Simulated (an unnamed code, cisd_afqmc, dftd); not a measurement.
System: C₂H₃N, charge 0, singlet. C2H3N (SMILES C[N+]#[C-]).
B3LYP-D3(BJ)/def2-TZVP minimum from the unnamed code:
```
C
H 1 1.0897
H 1 1.0897 2 109.15
H 1 1.0897 2 109.15 3 119.22
N 1 1.4180 2 109.79 3 -120.39
C 5 1.1645 3 150.15 1 180.00
```
Charge 0, spin multiplicity 1.

Property: enthalpy of formation at 298 K (by atomisation, with harmonic B3LYP-D3(BJ) thermal terms and the atoms' measured values of the G2/97 table; no spin-orbit terms), in kcal/mol. Open shells are spin-unrestricted; no spin-orbit coupling. Correlated methods leave the cores frozen. Rows without X2C or -DK are non-relativistic. The Monte Carlo rows (phaseless AFQMC, CISD trial, step 0.005/hartree) carry one-sigma bars that omit the constraint's bias. Outlying blocks are dropped, and bars are widened where a walk drifts. Over all cases where full CI ran beside it in this data, AFQMC minus full CI had a median of +0.1 mEh and passed +0.4 mEh in a tenth of the cases. CBS(X,Y): correlation extrapolated as X^-3, Hartree-Fock from the larger set (Q,5: extrapolated as (X+1)exp(-9√X)). A bracket is a step between two methods taken in the basis named. Functionals run without relativity, which enters their misses. Double hybrids freeze cores in their MP2 part. '+ core + X2C': CCSD(T) terms for core correlation (cc-pwCVTZ) and scalar relativity (cc-pVTZ-DK). Where a partner has so few electrons that a lower coupled-cluster level is exact, that level stands in.

Measured: 39.1 kcal/mol, 163.5 kJ/mol (CRC Handbook, as tabulated in the package chemicals); atomic spin-orbit terms, which the calculations lack, would raise the computed values.

```json
[
 {"level": "HF/cc-pVTZ", "program": "unnamed code", "enthalpy of formation at 298 K (kcal/mol)": "220.6", "error against that value": "181.5"},
 {"level": "B3LYP-D4/def2-TZVPD", "program": "unnamed code + dftd4", "enthalpy of formation at 298 K (kcal/mol)": "39.5", "error against that value": "0.4"},
 {"level": "B2PLYP/def2-TZVPD", "program": "unnamed code", "enthalpy of formation at 298 K (kcal/mol)": "46.4", "error against that value": "7.3"},
 {"level": "B2GP-PLYP-D4/def2-TZVPD", "program": "unnamed code + dftd4", "enthalpy of formation at 298 K (kcal/mol)": "48.9", "error against that value": "9.8"},
 {"level": "CCSDT(Q)/cc-pVDZ", "program": "unnamed code", "enthalpy of formation at 298 K (kcal/mol)": "92.5", "error against that value": "53.4"},
 {"level": "CCSDT(Q)/cc-pVTZ", "program": "unnamed code", "enthalpy of formation at 298 K (kcal/mol)": "60.9", "error against that value": "21.8"},
 {"level": "AFQMC/CISD/cc-pVDZ", "program": "cisd_afqmc", "enthalpy of formation at 298 K (kcal/mol)": "92.4 ± 0.3", "error against that value": "53.3"},
 {"level": "AFQMC/CISD/cc-pVTZ", "program": "cisd_afqmc", "enthalpy of formation at 298 K (kcal/mol)": "60.7 ± 0.3", "error against that value": "21.6"},
 {"level": "CCSD(T)/CBS(cc-pVQZ,cc-pV5Z) + [AFQMC/CISD - CCSD(T)]/cc-pVDZ + core + X2C", "program": "unnamed code + cisd_afqmc", "enthalpy of formation at 298 K (kcal/mol)": "42.1 ± 0.3", "error against that value": "3.0"},
 {"level": "CCSD(T)/CBS(cc-pVQZ,cc-pV5Z) + [CCSDT(Q) - CCSD(T)]/cc-pVTZ + core + X2C", "program": "unnamed code", "enthalpy of formation at 298 K (kcal/mol)": "42.6", "error against that value": "3.5"}
]
```

The highest level lies far from the tabulated value, which was not checked at its source: another state or conformer, missing terms or a fault of the table are possible.
